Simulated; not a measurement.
A set of 12 reactions (redistribution), with CCSD(T)/CBS values in kJ/mol:

| reaction | ΔE |
| --- | --- |
| `CC(=S)O[SiH2]O` + `C[Se][GeH3]` → `C[Se][SiH2]O` + `CC(=S)[O][GeH3]` | 70.0 |
| `B[SiH2]C(O)F` + `CCO[SiH3]` → `B[SiH2]OCC` + `OC(F)[SiH3]` | 6.8 |
| `O[SiH](O)[SiH](Cl)Cl` + `O[SiH](O)N[Si](F)(F)F` → `O[SiH](O)N[SiH](Cl)Cl` + `O[SiH](O)[Si](F)(F)F` | 25.8 |
| `CN(C)B[SiH3]` + `O[SiH2]OCF` → `FCOB[SiH3]` + `CN(C)[SiH2]O` | 74.0 |
| `[SiH3]B(Cl)Cl` + `[SH][SnH3]` → `SB(Cl)Cl` + `[SiH3][SnH3]` | -52.3 |
| `C[NH][GeH]([OH])[Cl]` + `COC(=S)[TeH]` → `C[NH][GeH]([Cl])[O]C` + `OC(=S)[TeH]` | 19.8 |
| `[NH2][AlH][C](=O)O[SiH3]` + `OC([SiH3])Cl` → `[NH2][AlH][CH]([SiH3])Cl` + `O=C(O)O[SiH3]` | -92.4 |
| `[SH][In]([Br])[Br]` + `[OH][Zr]([OH])([OH])[Br]` → `[Br][In]([Br])[Br]` + `[OH][Zr]([OH])([OH])[SH]` | 38.5 |
| `C[NH][GeH]([OH])[Cl]` + `[AlH2]/[CH]=C/Cl` → `C[NH][GeH2][Cl]` + `O/[C]([AlH2])=C\Cl` | 100.7 |
| `C[SiH](S)CF` + `[SiH3]O[SiH2]BS` → `C[SiH](S)O[SiH3]` + `FC[SiH2]BS` | -6.1 |
| `O[SiH2][SiH](F)S` + `C[N]([GeH3])[SiH](O)F` → `CN([SiH2]O)[SiH](O)F` + `F[SiH](S)[GeH3]` | -88.2 |
| `B[SiH2][GeH3]` + `C#CO[SiH2]F` → `B[SiH2]O[SiH2]F` + `C#[C][GeH3]` | -199.3 |

Program: an electronic-structure code. Geometries: PBE0-D4/def2-TZVP. ΔE: electronic, gas phase. CBS: MP2 limit from def2 TZ/QZ plus the TZ coupled-cluster correction, frozen cores. Double bonds are as drawn, so ΔE can hold a change between cis and trans. Functionals use def2-TZVPP. B3LYP here is the variant with VWN-RPA as its local correlation; programs differ in this. Elements past krypton have def2 core potentials. For Br, Ge, In, Se, Sn, Te, Zr outer-core shells are correlated without core-valence functions, which leaves a few kJ/mol of doubt a bond. Scalar relativity is left out up to krypton. Each species was taken in one conformer, which may not be the lowest.

Problem. Give the mean, mean absolute and largest difference (level minus CCSD(T)/CBS, kJ/mol) for: PBE-D4, r2SCAN-D4, PBE0-D4, B3LYP-D4, ωB97M-V, B2PLYP, PBE, PBE0, HF/def2-TZVPP, MP2/def2-TZVPP, CCSD/def2-TZVPP, CCSD(T)/def2-TZVPP, SCS-MP2/def2-QZVPP, HF/CBS(def2). (Best estimate.)

Solution. The program gave:
```tsv
level	mean	mean absolute	largest
PBE-D4	1.6	8.6	48.3
r2SCAN-D4	0.0	4.7	24.4
PBE0-D4	0.2	6.3	35.1
B3LYP-D4	0.6	3.5	17.4
ωB97M-V	-1.0	3.1	9.2
B2PLYP	0.6	1.8	5.7
PBE	2.1	8.6	48.9
PBE0	0.6	6.1	35.6
HF/def2-TZVPP	-1.2	7.3	-21.1
MP2/def2-TZVPP	-0.6	3.2	-8.2
CCSD/def2-TZVPP	-0.2	2.4	-4.5
CCSD(T)/def2-TZVPP	0.2	1.3	-2.7
SCS-MP2/def2-QZVPP	-0.5	2.7	-14.6
HF/CBS(def2)	-1.5	7.4	-23.4
```

The largest T1 diagnostic in the set is 0.017, for `[OH][Zr]([OH])([OH])[SH]` (customary mark 0.02).

CCSD(T)/CBS is a level of theory with its own doubt, and the functionals carry their triple-zeta basis error, so these figures describe this set and don't rank the functionals.

Wall-clock times of runs on species here (4 to 15 atoms): PBE-D4/def2-TZVPP single point (47 runs), 0.9 to 14 s each on 2 to 4 threads, plus one NVIDIA H100 GPU for 8 of the runs; B3LYP-D4/def2-TZVPP single point (47 runs), 1.4 to 24 s each on 2 to 4 threads, plus one NVIDIA H100 GPU for 8 of the runs; MP2/def2-QZVPP single point (47 runs), 3.1 to 69 s each on 2 to 4 threads, plus one NVIDIA H100 GPU for 9 of the runs; PBE0-D4/def2-TZVP vibrational analysis (27 runs), 25 s to 4.3 min each on 2 to 4 threads, plus one NVIDIA H100 GPU for one of the runs. They ran on various AMD EPYC, Arm Neoverse and Intel Xeon processors (where recorded). Some hosts and some GPUs were shared, so the times are rough. The program was a development build.
